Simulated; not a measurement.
# Nudged elastic band run: C$_{2}$H$_{9}$NSSi

input.yaml

```yaml
crystal:
  periodic: [false, false, false]
  atoms:
    - { symbol: "N", position_ang: [-0.195395, 1.040449, 1.36311] }
    - { symbol: C, position_ang: [-0.877475, 0.985955, 0.074808] }
    - { symbol: C, position_ang: [-0.16758, -0.024697, -0.836303] }
    - { symbol: Si, position_ang: [0.260478, -1.610216, 0.156638] }
    - { symbol: S, position_ang: [1.370825, 0.766461, -1.512654] }
    - { symbol: H, position_ang: [0.752221, 1.420798, 1.228776] }
    - { symbol: H, position_ang: [-0.679944, 1.665866, 2.017485] }
    - { symbol: H, position_ang: [-1.913551, 0.617526, 0.240948] }
    - { symbol: H, position_ang: [-0.979352, 1.969712, -0.454844] }
    - { symbol: H, position_ang: [-0.822634, -0.286638, -1.694175] }
    - { symbol: H, position_ang: [0.604882, -2.66996, -0.865228] }
    - { symbol: H, position_ang: [1.457807, -1.45386, 1.045646] }
    - { symbol: H, position_ang: [-0.938057, -2.085334, 0.932904] }
    - { symbol: H, position_ang: [2.114676, -0.365362, -1.668311] }
basis:
  gaussian: { orbitals: def2-SVP }
hamiltonian:
  xc: pbe
neb:
  order_check: false
  images: 7
  f_tol: 0.03
  max_iterations: 60
  final_atoms:
    - { symbol: "N", position_ang: [-0.2751485, 1.48171296, 1.31236122] }
    - { symbol: C, position_ang: [-0.88480208, 1.07983924, 0.05649319] }
    - { symbol: C, position_ang: [-0.16583078, -0.00958752, -0.78471444] }
    - { symbol: Si, position_ang: [0.23062415, -1.5988438, 0.19529447] }
    - { symbol: S, position_ang: [1.40248028, 0.72873173, -1.44968754] }
    - { symbol: H, position_ang: [0.71898635, 1.70548021, 1.16688863] }
    - { symbol: H, position_ang: [-0.30416725, 0.71806734, 1.99963188] }
    - { symbol: H, position_ang: [-1.91526985, 0.71619714, 0.26274716] }
    - { symbol: H, position_ang: [-1.00893614, 1.98385043, -0.58334363] }
    - { symbol: H, position_ang: [-0.81645169, -0.27694439, -1.64731504] }
    - { symbol: H, position_ang: [0.79758141, -2.62091593, -0.75347808] }
    - { symbol: H, position_ang: [1.239267, -1.34805936, 1.28073444] }
    - { symbol: H, position_ang: [-1.027664, -2.15518947, 0.81617109] }
    - { symbol: H, position_ang: [1.99623212, -0.43363857, -1.84298336] }
  initial_path:
    images:
      - { positions_ang: [[-0.195395, 1.040449, 1.36311], [-0.877475, 0.985955, 0.074808], [-0.16758, -0.024697, -0.836303], [0.260478, -1.610216, 0.156638], [1.370825, 0.766461, -1.512654], [0.752221, 1.420798, 1.228776], [-0.679944, 1.665866, 2.017485], [-1.913551, 0.617526, 0.240948], [-0.979352, 1.969712, -0.454844], [-0.822634, -0.286638, -1.694175], [0.604882, -2.66996, -0.865228], [1.457807, -1.45386, 1.045646], [-0.938057, -2.085334, 0.932904], [2.114676, -0.365362, -1.668311]] }
      - { positions_ang: [[-0.17491568, 1.15125793, 1.34511556], [-0.87904719, 0.98614941, 0.08609864], [-0.15552058, -0.02974259, -0.80591048], [0.27524521, -1.62699686, 0.14883433], [1.40655, 0.73734739, -1.46074706], [0.78471316, 1.42011843, 1.20687198], [-0.70408467, 1.70200715, 2.02716804], [-1.88097407, 0.60499531, 0.29663328], [-1.021804, 1.93926097, -0.46379033], [-0.78388073, -0.27880564, -1.66590954], [0.67030965, -2.65658848, -0.85545181], [1.3864985, -1.48487868, 1.1141322], [-0.97451594, -2.13702006, 0.83357009], [2.03832733, -0.35640428, -1.7778149]] }
      - { positions_ang: [[-0.15443637, 1.26206686, 1.32712112], [-0.88061937, 0.98634382, 0.09738929], [-0.14346116, -0.03478819, -0.77551796], [0.29001241, -1.64377772, 0.14103066], [1.44227501, 0.70823378, -1.40884011], [0.81720533, 1.41943887, 1.18496796], [-0.72822534, 1.7381483, 2.03685108], [-1.84839713, 0.59246462, 0.35231855], [-1.064256, 1.90880994, -0.47273666], [-0.74512746, -0.27097328, -1.63764408], [0.7357373, -2.64321696, -0.84567562], [1.31519, -1.51589735, 1.1826184], [-1.01097488, -2.18870613, 0.73423618], [1.96197866, -0.34744656, -1.8873188]] }
      - { positions_ang: [[-0.13395705, 1.37287579, 1.30912668], [-0.88219156, 0.98653823, 0.10867993], [-0.13140174, -0.03983378, -0.74512544], [0.30477962, -1.66055858, 0.13322698], [1.47800001, 0.67912017, -1.35693317], [0.84969749, 1.4187593, 1.16306394], [-0.75236601, 1.77428945, 2.04653413], [-1.8158202, 0.57993394, 0.40800383], [-1.106708, 1.8783589, -0.48168299], [-0.70637418, -0.26314092, -1.60937862], [0.80116495, -2.62984544, -0.83589943], [1.2438815, -1.54691603, 1.25110461], [-1.04743382, -2.24039219, 0.63490226], [1.88562999, -0.33848883, -1.9968227]] }
      - { positions_ang: [[-0.11347773, 1.48368472, 1.29113223], [-0.88376375, 0.98673264, 0.11997057], [-0.11934232, -0.04487938, -0.71473293], [0.31954682, -1.67733944, 0.12542331], [1.51372502, 0.65000656, -1.30502622], [0.88218965, 1.41807973, 1.14115992], [-0.77650668, 1.81043059, 2.05621717], [-1.78324326, 0.56740325, 0.46368911], [-1.14916, 1.84790787, -0.49062932], [-0.66762091, -0.25530856, -1.58111316], [0.8665926, -2.61647392, -0.82612324], [1.17257301, -1.57793471, 1.31959081], [-1.08389276, -2.29207825, 0.53556835], [1.80928131, -0.32953111, -2.10632661]] }
      - { positions_ang: [[-0.15389543, 1.48319178, 1.29643948], [-0.88402333, 1.01000929, 0.10410122], [-0.13096443, -0.03605641, -0.7322283], [0.29731616, -1.65771553, 0.1428911], [1.48591383, 0.66968786, -1.34119155], [0.84138883, 1.48992985, 1.1475921], [-0.65842183, 1.53733978, 2.04207085], [-1.81624991, 0.60460172, 0.41345362], [-1.11410404, 1.88189351, -0.51380789], [-0.70482861, -0.26071752, -1.59766363], [0.84933981, -2.61758442, -0.80796195], [1.1892465, -1.52046587, 1.30987672], [-1.06983557, -2.25785606, 0.60571904], [1.85601902, -0.35555798, -2.04049079]] }
      - { positions_ang: [[-0.19431312, 1.48269884, 1.30174673], [-0.88428291, 1.03328594, 0.08823188], [-0.14258655, -0.02723345, -0.74972368], [0.27508549, -1.63809162, 0.16035889], [1.45810265, 0.68936915, -1.37735688], [0.800588, 1.56177997, 1.15402428], [-0.54033697, 1.26424896, 2.02792453], [-1.84925655, 0.64180019, 0.36321813], [-1.07904807, 1.91587915, -0.53698647], [-0.7420363, -0.26612648, -1.6142141], [0.83208701, -2.61869492, -0.78980066], [1.20592, -1.46299704, 1.30016263], [-1.05577838, -2.22363386, 0.67586972], [1.90275672, -0.38158484, -1.97465498]] }
      - { positions_ang: [[-0.23473081, 1.4822059, 1.30705398], [-0.8845425, 1.05656259, 0.07236253], [-0.15420867, -0.01841049, -0.76721906], [0.25285482, -1.61846771, 0.17782668], [1.43029146, 0.70905044, -1.41352221], [0.75978717, 1.63363009, 1.16045645], [-0.42225211, 0.99115815, 2.0137782], [-1.8822632, 0.67899866, 0.31298265], [-1.04399211, 1.94986479, -0.56016505], [-0.779244, -0.27153543, -1.63076457], [0.81483421, -2.61980543, -0.77163937], [1.2225935, -1.4055282, 1.29044853], [-1.04172119, -2.18941166, 0.74602041], [1.94949442, -0.40761171, -1.90881917]] }
      - { positions_ang: [[-0.2751485, 1.48171296, 1.31236122], [-0.88480208, 1.07983924, 0.05649319], [-0.16583078, -0.00958752, -0.78471444], [0.23062415, -1.5988438, 0.19529447], [1.40248028, 0.72873173, -1.44968754], [0.71898635, 1.70548021, 1.16688863], [-0.30416725, 0.71806734, 1.99963188], [-1.91526985, 0.71619714, 0.26274716], [-1.00893614, 1.98385043, -0.58334363], [-0.81645169, -0.27694439, -1.64731504], [0.79758141, -2.62091593, -0.75347808], [1.239267, -1.34805936, 1.28073444], [-1.027664, -2.15518947, 0.81617109], [1.99623212, -0.43363857, -1.84298336]] }
```

Run as:

```bash
$ dft run input.yaml --threads 2 --pin off --max-ram 3072MiB --backend cpu --events-out ev --progress --plain --runs-dir out
```

Output, in part (warnings, iteration lines, the closing report on the highest movable image, with atoms numbered from 0):

```
NEB end point (image 0): max|allowed force component| = 5.583e-3 eV/Å (the criterion of neb.relax_end_points is 1.000e-2)
NEB end point (image 8): max|allowed force component| = 8.532e-3 eV/Å (the criterion of neb.relax_end_points is 1.000e-2)
NEB iter   1: max|band force component| = 1.441e1 eV/Å  barrier→ = 1.5113 eV  barrier← = 1.4646 eV  Δτ_max = 0.2000 Å  (278 SCF iters)
NEB iter   2: max|band force component| = 2.234e0 eV/Å  barrier→ = 0.3972 eV  barrier← = 0.3506 eV  Δτ_max = 0.2000 Å  (205 SCF iters)
NEB iter   3: max|band force component| = 1.469e0 eV/Å  barrier→ = 0.2462 eV  barrier← = 0.1995 eV  Δτ_max = 0.1990 Å  (218 SCF iters)
NEB iter   4: max|band force component| = 6.854e-1 eV/Å  barrier→ = 0.2016 eV  barrier← = 0.1550 eV  Δτ_max = 0.1374 Å  (204 SCF iters)
NEB iter   5: max|band force component| = 5.135e-1 eV/Å  barrier→ = 0.1800 eV  barrier← = 0.1333 eV  Δτ_max = 0.0881 Å  (207 SCF iters)
NEB iter   6: max|band force component| = 3.544e-1 eV/Å  barrier→ = 0.1800 eV  barrier← = 0.1334 eV  CI = image 4  Δτ_max = 0.1510 Å  (206 SCF iters)
NEB iter   7: max|band force component| = 1.739e-1 eV/Å  barrier→ = 0.1920 eV  barrier← = 0.1454 eV  CI = image 4  Δτ_max = 0.0372 Å  (203 SCF iters)
NEB iter   8: max|band force component| = 7.494e-2 eV/Å  barrier→ = 0.1910 eV  barrier← = 0.1444 eV  CI = image 4  Δτ_max = 0.0211 Å  (216 SCF iters)
NEB iter   9: max|band force component| = 4.090e-2 eV/Å  barrier→ = 0.1907 eV  barrier← = 0.1440 eV  CI = image 4  Δτ_max = 0.0255 Å  (208 SCF iters)
NEB iter  10: max|band force component| = 2.889e-2 eV/Å  barrier→ = 0.1905 eV  barrier← = 0.1439 eV  CI = image 4  Δτ_max = 0.0000 Å  (430 SCF iters)
Total energy: -22400.82480767 eV, -823.2151278574 hartree
Atom 0 at    -0.237068     1.236878     1.310869 Å, force    -0.025714    -0.016468    -0.003574 eV/Å
Atom 1 at    -0.841714     1.050675     0.023975 Å, force     0.019871     0.008191     0.014604 eV/Å
Atom 2 at    -0.146454    -0.020220    -0.851159 Å, force    -0.002201    -0.003134    -0.000897 eV/Å
Atom 3 at     0.275291    -1.556446     0.204692 Å, force    -0.009270    -0.007278     0.012898 eV/Å
Atom 4 at     1.405497     0.725838    -1.543030 Å, force     0.003532     0.012187     0.000343 eV/Å
Atom 5 at     0.728080     1.546312     1.383683 Å, force    -0.000879     0.001325    -0.000647 eV/Å
Atom 6 at    -0.734440     1.014592     2.165651 Å, force     0.015061     0.006710    -0.012479 eV/Å
Atom 7 at    -1.891184     0.722982     0.177373 Å, force    -0.006766    -0.001724     0.000017 eV/Å
Atom 8 at    -0.910832     2.001956    -0.564320 Å, force    -0.001041     0.004831    -0.002356 eV/Å
Atom 9 at    -0.804491    -0.298436    -1.703737 Å, force    -0.003484     0.001589    -0.000567 eV/Å
Atom 10 at     0.626584    -2.675546    -0.746580 Å, force     0.005368    -0.000137     0.001537 eV/Å
Atom 11 at     1.449163    -1.352721     1.115725 Å, force     0.004073    -0.002007    -0.002752 eV/Å
Atom 12 at    -0.927639    -1.991698     1.005896 Å, force     0.003025     0.002113    -0.005454 eV/Å
Atom 13 at     1.996108    -0.433465    -1.950239 Å, force    -0.001576    -0.006199    -0.000673 eV/Å
Dipole moment:    -0.172816     0.001601     0.162082 e Å
```

The run converged. A vibrational analysis at the climbing image gives one clearly imaginary mode, 580i cm⁻¹: a first-order saddle point.

Final band (atoms are numbered from 1 in the order of the input):

```
image  path coordinate (Å)  energy (eV)  height of N1 over the plane of its neighbours (Å)
    0                 0.00        0.000                                               0.38
    1                 0.27        0.003                                               0.38
    2                 0.54        0.020                                               0.35
    3                 0.80        0.090                                               0.24
    4                 1.07        0.191                                              -0.02
    5                 1.32        0.111                                              -0.26
    6                 1.58        0.059                                              -0.36
    7                 1.83        0.049                                              -0.38
    8                 2.08        0.047                                              -0.38
```

The run took 2.3 min on 2 threads of Intel(R) Xeon(R) Platinum 8488C (Sapphire Rapids), with other jobs on the host, peak memory 0.21 GiB.
